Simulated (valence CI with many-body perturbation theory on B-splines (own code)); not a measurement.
**Cm54+: one-electron terms**

Level of theory: valence CI with perturbative core correlation (CI+MBPT): six valence electrons over a frozen Dirac-Fock core [Kr], a basis of 7 s, 7 p, 8 d, 6 f, 4 g, 1 h functions for each j, with the one-electron correlation potential Σ1, the two-electron term Σ2, the three-electron term Σ3, Breit, model QED; selected CI, second order for the rest, scaled by the run's own slope (own B-spline code, finite nucleus).

The last digits are not significant, and no measured levels were compared; by estimate large intervals hold to a few tenths of a per cent, small ones and those within an open d or f shell to about a per cent. Among the levels kept, up to 670 cm⁻¹ of a level comes from second order outside the variational space, and about a tenth of that is noise between levels of different J, which matters for small intervals. The list stops below the first excitations out of the core. Only levels of the ground parity were solved; by the run's estimate the other parity begins above the list, which can be wrong where configurations are misplaced.

These are the spectroscopic orbitals of the CI (the correlating ones are not listed), shaped by the core and the other valence electrons. h is the expectation value of the core's Dirac-Fock operator, without the valence repulsion; Σ1 is computed up to l = 3 at one energy for each symmetry, that of its lowest orbital but kept below the first core excitation, so for empty shells it is not the orbital's own correlation shift; Breit and QED include the response of the core, and the two lowest orbitals of each symmetry also the frequency dependence of Breit exchange, which makes a step in that column.

| Orbital | h (hartree) | Σ1 (cm⁻¹) | Breit (cm⁻¹) | QED (cm⁻¹) | ⟨r⟩ (bohr) |
| --- | --- | --- | --- | --- | --- |
| 5s1/2 | -97.184 | -12633 | 15967 | 11936 | 0.4853 |
| 6s1/2 | -63.776 | -5107 | 8514 | 6495 | 0.7394 |
| 7s1/2 | -45.096 | -2683 | 4955 | 3869 | 1.050 |
| 5p1/2 | -94.15 | -13098 | 24296 | 1535 | 0.4861 |
| 6p1/2 | -62.117 | -5447 | 13262 | 857 | 0.7446 |
| 7p1/2 | -44.092 | -2902 | 7746 | 518 | 1.060 |
| 5p3/2 | -87.871 | -10359 | 12131 | 2073 | 0.5239 |
| 6p3/2 | -58.736 | -4567 | 6830 | 1179 | 0.7893 |
| 7p3/2 | -42.06 | -2496 | 4709 | 721 | 1.112 |
| 4d3/2 | -138.09 | -25319 | 25700 | -1817 | 0.2898 |
| 5d3/2 | -83.377 | -12309 | 11437 | -644 | 0.5151 |
| 6d3/2 | -56.255 | -5698 | 6210 | -333 | 0.7928 |
| 4d5/2 | -135.26 | -23673 | 16141 | -475 | 0.2974 |
| 5d5/2 | -82.086 | -11971 | 7340 | -67.4 | 0.5242 |
| 6d5/2 | -55.544 | -5502 | 4034 | -22.5 | 0.8038 |
| 4f5/2 | -124.59 | -50045 | 9498 | -1887 | 0.2681 |
| 5f5/2 | -77.4 | -11995 | 4241 | -709 | 0.5065 |
| 4f7/2 | -123.73 | -41452 | 3476 | -1290 | 0.2714 |
| 5f7/2 | -76.99 | -11321 | 1683 | -446 | 0.5100 |
| 5g7/2 | -73.44 |  | 91.3 | -344 | 0.4695 |
| 5g9/2 | -73.28 |  | -598 | -230 | 0.4713 |

Among the shells of the start configuration 4d6, Σ1 is largest in size for 4d3/2, where it is 0.084 % of h.

Lowest root of each symmetry, sizes in configuration state functions:

```csv
J,Parity,Roots,Reference,Variational,Second order,Change by selected CI (cm⁻¹),Change by second order (cm⁻¹)
0,even,5,76,25601,401885,-17495,-35
1,even,4,168,33114,1383194,-14860,-108
2,even,8,273,33328,1958872,-15349,-447
3,even,6,300,31557,2585222,-14061,-430
4,even,7,321,32439,2541326,-14396,-582
5,even,2,272,29835,1895170,-15083,-391
6,even,2,232,30473,1655459,-15071,-224
```

Timing: the calculation behind this needed 20 min of wall time on one thread of Intel Xeon at 2.3 GHz. The host was shared with other jobs.
